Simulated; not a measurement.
Reactions of `CC[SiH2]F`.

Isolated molecules relaxed with PBE0-D4/def2-TZVP; ΔE leaves out vibrations. CCSD(T)/CBS is the MP2 limit (def2-TZVPP, def2-QZVPP) plus CCSD(T) − MP2 in def2-TZVPP, frozen cores. This one scheme is used for every species, atoms too. Functionals use def2-TZVPP. No spin–orbit coupling; open shells (•) take unrestricted orbitals. def2 core potentials past Kr. Bonds to Ge, I, Zr are less sure, by a few kJ/mol each and by 10 to 20 or more in all where they break to atoms, as the def2 sets lack core-valence functions. Scalar relativity is left out up to krypton. One conformer a species, not always the lowest.

```csv
reaction,ωB97X-V (kJ/mol),CCSD(T)/CBS(def2) (kJ/mol)
`CC[SiH2]F` + `N=CF` → `F/C=N/[SiH2]F` + ethane,-68,-68
`CC[SiH2]F` → `[CH2]C[SiH2]F`• + H•,442,446
`CC[SiH2]F` + H₂S → `F[SiH2]CS` + CH₄,1,0
`CC[SiH2]F` + H₂ → `C[SiH2]F` + CH₄,-80,-80
`CC[SiH2]F` + `NC[SiH3]` → `F[SiH2]NC[SiH3]` + ethane,-70,-71
`CC[SiH2]F` + `C[NH][GeH3]` → `C[N]([GeH3])[SiH2]F` + ethane,-84,-88
`CC[SiH2]F` + PH₃ → `CC[SiH2]P` + H–F,119,112
`CC[SiH2]F` + PH₃ → `F[SiH2]P` + ethane,-19,-20
`CC[SiH2]F` + `F[C](F)F`• → `[CH2]C[SiH2]F`• + trifluoromethane,-25,-33
`CC[SiH2]F` + `C[N](C)[Zr]([F])([F])[I]` → `CC[SiH2]I` + `C[N](C)[Zr]([F])([F])[F]`,24,35
```

Largest T1 diagnostic: 0.016, for `C[N](C)[Zr]([F])([F])[F]`.

Wall times of runs on species here: PBE0-D4/def2-TZVP vibrational analysis (21 runs), 0.15 s to 3.8 min each. They ran on 2 to 4 threads of various AMD EPYC and Arm Neoverse processors (where recorded), plus one NVIDIA H100 GPU for 4 of the runs. Some shared hosts and GPUs; development build.
